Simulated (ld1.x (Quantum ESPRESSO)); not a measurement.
## Configuration tests for cobalt (TM)

* Element: Co
* Generator: ld1.x (Quantum ESPRESSO) 7.5
* Type: norm-conserving Troullier–Martins (Kleinman–Bylander form)
* Functional: LDA (PZ)
* Relativity: non-relativistic
* Frozen core: [Ne]
* Valence charge: 17
* Reference configuration: 3s2 3p6 3d7 4s2 4p0
* Partial waves: 3s (bound): rc 1.20 bohr; 3p (bound): rc 0.70 bohr; 3d (bound): rc 1.25 bohr
* Local potential: the d channel
* Core correction: Bessel-smoothed model core, default radius (core density twice the valence density)

Occupied shells without a wave of their own: 4s. They enter only through the test configuration that unscreens the potential, and ld1.x also counts them in the model core charge.

Energies are relative to the spin-unpolarised reference configuration 3s2 3p6 3d7 4s2 4p0; without spin polarisation the order of configurations can differ from experiment. Spin-polarised rows fill each open shell by Hund’s rule, majority spin first.

ld1.x takes every shell without a wave as core, so the model core holds the 4s electrons as well and exchange and correlation see them twice. This cancels in the reference configuration, but the file is broken for other ones, and its errors say nothing about a proper core correction.

```csv
valence configuration,charge,ΔE all-electron (eV),error AE − PS (meV)
3s2 3p6 3d7 4s1 4p0,+1,9.143,-889
3s2 3p6 3d7 4s0 4p0,+2,25.976,-2731
3s2 3p6 3d6 4s0 4p0,+3,62.395,-4397
3s2 3p5 3d7 4s2 4p0,+1,72.936,+156
3s2 3p6 3d7 4s1.5 4p0,+0.5,3.656,-352
3s2 3p6 3d8 4s1 4p0,0,-1.581,-360
3s2 3p6 3d6 4s2 4p0,+1,15.820,+92
3s2 3p6 3d7 4s2 4p0 (spin-polarised),0,-1.997,+77
3s2 3p6 3d7 4s1 4p0 (spin-polarised),+1,6.564,-912
```

Levels in the configuration 3s2 3p5 3d7 4s2 4p0:

```json
{"level": "3s", "all-electron (eV)": "-116.041", "pseudo (eV)": "-115.604"}
{"level": "3p", "all-electron (eV)": "-81.483", "pseudo (eV)": "-81.078"}
{"level": "3d", "all-electron (eV)": "-24.255", "pseudo (eV)": "-23.957"}
{"level": "4s", "all-electron (eV)": "-14.726", "pseudo (eV)": "-15.877"}
```

These tests converged, but a pseudo level misses the all-electron one widely, so the file describes the atom poorly there or has found another state: 3s2 3p6 3d7 4s0 4p0: empty 4s by 2.6 eV; 3s2 3p6 3d6 4s0 4p0: empty 4s by 4.1 eV.

The potential misses its own reference levels by up to 0.5 eV.

Run time: the run behind this took 1.8 s of wall time on one thread (processor not recorded).
